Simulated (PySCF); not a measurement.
Members of one series of related molecules.

All values: PBE0/pcSseg-1 (PySCF) at GFN2-xTB geometries, gas phase, one conformer each.

Question: Rank by HOMO energy, lowest first.
A. `OCCC1=C(C[SiH3])[SiH2][SiH2]1`
B. `OCCC1[SiH2][SiH2]C=1CO`
C. `C=CC1=C(CCO)[SiH2][SiH2]1`
D. `C=NC1=C(CCO)[SiH2][SiH2]1`
E. `N#CC1=C(CCO)[SiH2][SiH2]1`
F. `OCCC1=C(CF)[SiH2][SiH2]1`

Answer: E (-7.79 eV), F (-7.58 eV), B (-7.34 eV), A (-7.22 eV), C (-6.73 eV), D (-6.33 eV).

Question: Rank by the highest Hirshfeld charge on any atom, highest value first.
A. `C(#CC)C1=C(CCO)[SiH2][SiH2]1`
B. `O=CC1=C(CCO)[SiH2][SiH2]1`
C. `C1(CCO)[SiH2][SiH2]C=1C(Cl)Cl`
D. `OCCC1=C(C[SiH3])[SiH2][SiH2]1`

Answer: D (+0.321 e), B (+0.247 e), C (+0.230 e), A (+0.219 e).

Question: Rank by HOMO–LUMO gap, lowest first.
A. `C(C1[SiH2][SiH2]C=1C)CO`
B. `OCCC1=C(CO)[SiH2][SiH2]1`
C. `O=CC1=C(CCO)[SiH2][SiH2]1`
D. `OCCC1=C(C(Cl)Cl)[SiH2][SiH2]1`
E. `C=CC1=C(CCO)[SiH2][SiH2]1`
F. `OCCC1=C[SiH2][SiH2]1`

Answer: C (5.20 eV), E (5.59 eV), D (6.28 eV), B (6.58 eV), F (6.95 eV), A (7.08 eV).

All values together:

```json
{"SMILES": "OCCC1=C[SiH2][SiH2]1", "change": "parent", "formula": "C4H10OSi2", "μ (D)": "1.61", "HOMO (eV)": "-7.62", "LUMO (eV)": "-0.67", "lowest IAO charge (e)": "-0.549 (O)", "highest IAO charge (e)": "+0.454 (Si)", "lowest Hirshfeld charge (e)": "-0.237 (O)", "highest Hirshfeld charge (e)": "+0.239 (Si)"}
{"SMILES": "N#CC1=C(CCO)[SiH2][SiH2]1", "change": "H on C replaced by CN", "formula": "C5H9NOSi2", "μ (D)": "4.52", "HOMO (eV)": "-7.79", "LUMO (eV)": "-1.72", "lowest IAO charge (e)": "-0.524 (O)", "highest IAO charge (e)": "+0.479 (Si)", "lowest Hirshfeld charge (e)": "-0.227 (N)", "highest Hirshfeld charge (e)": "+0.236 (Si)"}
{"SMILES": "CC1=C(CCO)[SiH2][SiH2]1", "change": "H on C replaced by CH3", "formula": "C5H12OSi2", "μ (D)": "2.62", "HOMO (eV)": "-7.15", "LUMO (eV)": "-0.07", "lowest IAO charge (e)": "-0.525 (O)", "highest IAO charge (e)": "+0.467 (Si)", "lowest Hirshfeld charge (e)": "-0.185 (O)", "highest Hirshfeld charge (e)": "+0.213 (Si)"}
{"SMILES": "OCCC1=C(CCl)[SiH2][SiH2]1", "change": "H on C replaced by CH2Cl", "formula": "C5H11ClOSi2", "μ (D)": "2.98", "HOMO (eV)": "-7.56", "LUMO (eV)": "-1.07", "lowest IAO charge (e)": "-0.547 (O)", "highest IAO charge (e)": "+0.441 (Si)", "lowest Hirshfeld charge (e)": "-0.234 (O)", "highest Hirshfeld charge (e)": "+0.236 (Si)"}
{"SMILES": "OCCC1=C(CF)[SiH2][SiH2]1", "change": "H on C replaced by CH2F", "formula": "C5H11FOSi2", "μ (D)": "2.22", "HOMO (eV)": "-7.58", "LUMO (eV)": "-0.71", "lowest IAO charge (e)": "-0.549 (O)", "highest IAO charge (e)": "+0.458 (Si)", "lowest Hirshfeld charge (e)": "-0.231 (O)", "highest Hirshfeld charge (e)": "+0.237 (Si)"}
{"SMILES": "C=CC1=C(CCO)[SiH2][SiH2]1", "change": "H on C replaced by vinyl", "formula": "C6H12OSi2", "μ (D)": "2.53", "HOMO (eV)": "-6.73", "LUMO (eV)": "-1.14", "lowest IAO charge (e)": "-0.524 (O)", "highest IAO charge (e)": "+0.468 (Si)", "lowest Hirshfeld charge (e)": "-0.184 (O)", "highest Hirshfeld charge (e)": "+0.214 (Si)"}
{"SMILES": "O=CC1=C(CCO)[SiH2][SiH2]1", "change": "H on C replaced by CHO", "formula": "C5H10O2Si2", "μ (D)": "3.67", "HOMO (eV)": "-7.36", "LUMO (eV)": "-2.16", "lowest IAO charge (e)": "-0.541 (O)", "highest IAO charge (e)": "+0.469 (Si)", "lowest Hirshfeld charge (e)": "-0.227 (O)", "highest Hirshfeld charge (e)": "+0.247 (Si)"}
{"SMILES": "C=NC1=C(CCO)[SiH2][SiH2]1", "change": "H on C replaced by N=CH2", "formula": "C5H11NOSi2", "μ (D)": "2.93", "HOMO (eV)": "-6.33", "LUMO (eV)": "-0.89", "lowest IAO charge (e)": "-0.524 (O)", "highest IAO charge (e)": "+0.490 (Si)", "lowest Hirshfeld charge (e)": "-0.183 (O)", "highest Hirshfeld charge (e)": "+0.216 (Si)"}
{"SMILES": "OCCC1=C(C(Cl)Cl)[SiH2][SiH2]1", "change": "H on C replaced by CHCl2", "formula": "C5H10Cl2OSi2", "μ (D)": "3.18", "HOMO (eV)": "-7.50", "LUMO (eV)": "-1.22", "lowest IAO charge (e)": "-0.531 (O)", "highest IAO charge (e)": "+0.493 (Si)", "lowest Hirshfeld charge (e)": "-0.176 (O)", "highest Hirshfeld charge (e)": "+0.230 (Si)"}
{"SMILES": "CC#CC1=C(CCO)[SiH2][SiH2]1", "change": "H on C replaced by propynyl", "formula": "C7H12OSi2", "μ (D)": "2.71", "HOMO (eV)": "-6.62", "LUMO (eV)": "-0.94", "lowest IAO charge (e)": "-0.527 (O)", "highest IAO charge (e)": "+0.466 (Si)", "lowest Hirshfeld charge (e)": "-0.187 (O)", "highest Hirshfeld charge (e)": "+0.219 (Si)"}
{"SMILES": "OCCC1=C(C[SiH3])[SiH2][SiH2]1", "change": "H on C replaced by CH2SiH3", "formula": "C5H14OSi3", "μ (D)": "1.16", "HOMO (eV)": "-7.22", "LUMO (eV)": "-0.56", "lowest IAO charge (e)": "-0.550 (O)", "highest IAO charge (e)": "+0.615 (Si)", "lowest Hirshfeld charge (e)": "-0.233 (O)", "highest Hirshfeld charge (e)": "+0.321 (Si)"}
{"SMILES": "OCCC1=C(CO)[SiH2][SiH2]1", "change": "H on C replaced by CH2OH", "formula": "C5H12O2Si2", "μ (D)": "2.82", "HOMO (eV)": "-7.34", "LUMO (eV)": "-0.76", "lowest IAO charge (e)": "-0.554 (O)", "highest IAO charge (e)": "+0.443 (Si)", "lowest Hirshfeld charge (e)": "-0.240 (O)", "highest Hirshfeld charge (e)": "+0.237 (Si)"}
```

Conformers: `[OH:1][CH2:2][CH2:3][C:4]1=[CH:5][SiH2:6][SiH2:7]1` with H–O1–C2–C3 45°, O1–C2–C3–C4 -65°, C2–C3–C4–C5 95°; `[N:1]#[C:2][C:3]1=[C:4]([CH2:5][CH2:6][OH:7])[SiH2:8][SiH2:9]1` with C3–C4–C5–C6 151°, C4–C5–C6–O7 52°, C5–C6–O7–H 63°; `[CH3:1][C:2]1=[C:3]([CH2:4][CH2:5][OH:6])[SiH2:7][SiH2:8]1` with C2–C3–C4–C5 -153°, C3–C4–C5–O6 -54°, C4–C5–O6–H -58°; `[OH:1][CH2:2][CH2:3][C:4]1=[C:5]([CH2:6][Cl:7])[SiH2:8][SiH2:9]1` with H–O1–C2–C3 54°, O1–C2–C3–C4 -74°, C2–C3–C4–C5 94°, C4–C5–C6–Cl7 -107°; `[OH:1][CH2:2][CH2:3][C:4]1=[C:5]([CH2:6][F:7])[SiH2:8][SiH2:9]1` with H–O1–C2–C3 56°, O1–C2–C3–C4 -61°, C2–C3–C4–C5 100°, C4–C5–C6–F7 -179°; `[CH2:1]=[CH:2][C:3]1=[C:4]([CH2:5][CH2:6][OH:7])[SiH2:8][SiH2:9]1` with C1–C2–C3–C4 -179°, C3–C4–C5–C6 154°, C4–C5–C6–O7 53°, C5–C6–O7–H 59°; `[O:1]=[CH:2][C:3]1=[C:4]([CH2:5][CH2:6][OH:7])[SiH2:8][SiH2:9]1` with O1–C2–C3–C4 -178°, C3–C4–C5–C6 -121°, C4–C5–C6–O7 179°, C5–C6–O7–H 60°; `[CH2:1]=[N:2][C:3]1=[C:4]([CH2:5][CH2:6][OH:7])[SiH2:8][SiH2:9]1` with C1–N2–C3–C4 -103°, C3–C4–C5–C6 -152°, C4–C5–C6–O7 -53°, C5–C6–O7–H -59°; `[OH:1][CH2:2][CH2:3][C:4]1=[C:5]([CH:6]([Cl:7])[Cl:8])[SiH2:9][SiH2:10]1` with H–O1–C2–C3 173°, O1–C2–C3–C4 -55°, C2–C3–C4–C5 -153°, C4–C5–C6–Cl7 65°; `[CH3:1][C:2]#[C:3][C:4]1=[C:5]([CH2:6][CH2:7][OH:8])[SiH2:9][SiH2:10]1` with C4–C5–C6–C7 150°, C5–C6–C7–O8 53°, C6–C7–O8–H 58°; `[OH:1][CH2:2][CH2:3][C:4]1=[C:5]([CH2:6][SiH3:7])[SiH2:8][SiH2:9]1` with H–O1–C2–C3 -50°, O1–C2–C3–C4 63°, C2–C3–C4–C5 -99°, C4–C5–C6–Si7 -90°; `[OH:1][CH2:2][CH2:3][C:4]1=[C:5]([CH2:6][OH:7])[SiH2:8][SiH2:9]1` with H–O1–C2–C3 66°, O1–C2–C3–C4 -57°, C2–C3–C4–C5 102°, C4–C5–C6–O7 -77°, C5–C6–O7–H 58°.

Q: Give the shifts from the parent, `OCCC1=C[SiH2][SiH2]1`.

A: 
```json
{"SMILES": "N#CC1=C(CCO)[SiH2][SiH2]1", "change in μ (D)": "+2.91", "change in HOMO (eV)": "-0.17", "change in LUMO (eV)": "-1.05"}
{"SMILES": "CC1=C(CCO)[SiH2][SiH2]1", "change in μ (D)": "+1.01", "change in HOMO (eV)": "+0.47", "change in LUMO (eV)": "+0.60"}
{"SMILES": "OCCC1=C(CCl)[SiH2][SiH2]1", "change in μ (D)": "+1.37", "change in HOMO (eV)": "+0.06", "change in LUMO (eV)": "-0.40"}
{"SMILES": "OCCC1=C(CF)[SiH2][SiH2]1", "change in μ (D)": "+0.61", "change in HOMO (eV)": "+0.04", "change in LUMO (eV)": "-0.04"}
{"SMILES": "C=CC1=C(CCO)[SiH2][SiH2]1", "change in μ (D)": "+0.92", "change in HOMO (eV)": "+0.89", "change in LUMO (eV)": "-0.47"}
{"SMILES": "O=CC1=C(CCO)[SiH2][SiH2]1", "change in μ (D)": "+2.06", "change in HOMO (eV)": "+0.26", "change in LUMO (eV)": "-1.49"}
{"SMILES": "C=NC1=C(CCO)[SiH2][SiH2]1", "change in μ (D)": "+1.32", "change in HOMO (eV)": "+1.29", "change in LUMO (eV)": "-0.22"}
{"SMILES": "OCCC1=C(C(Cl)Cl)[SiH2][SiH2]1", "change in μ (D)": "+1.57", "change in HOMO (eV)": "+0.12", "change in LUMO (eV)": "-0.55"}
{"SMILES": "CC#CC1=C(CCO)[SiH2][SiH2]1", "change in μ (D)": "+1.10", "change in HOMO (eV)": "+1.00", "change in LUMO (eV)": "-0.27"}
{"SMILES": "OCCC1=C(C[SiH3])[SiH2][SiH2]1", "change in μ (D)": "-0.45", "change in HOMO (eV)": "+0.40", "change in LUMO (eV)": "+0.11"}
{"SMILES": "OCCC1=C(CO)[SiH2][SiH2]1", "change in μ (D)": "+1.21", "change in HOMO (eV)": "+0.28", "change in LUMO (eV)": "-0.09"}
```

Run times: 12 timed runs behind this (PBE0/pcSseg-1 NMR shielding; inputs of 17 to 23 atoms) took 52 s to 2 min of wall time each (median 94 s), on one thread of Arm Neoverse N1. The hosts were shared with other jobs, which can slow a run.
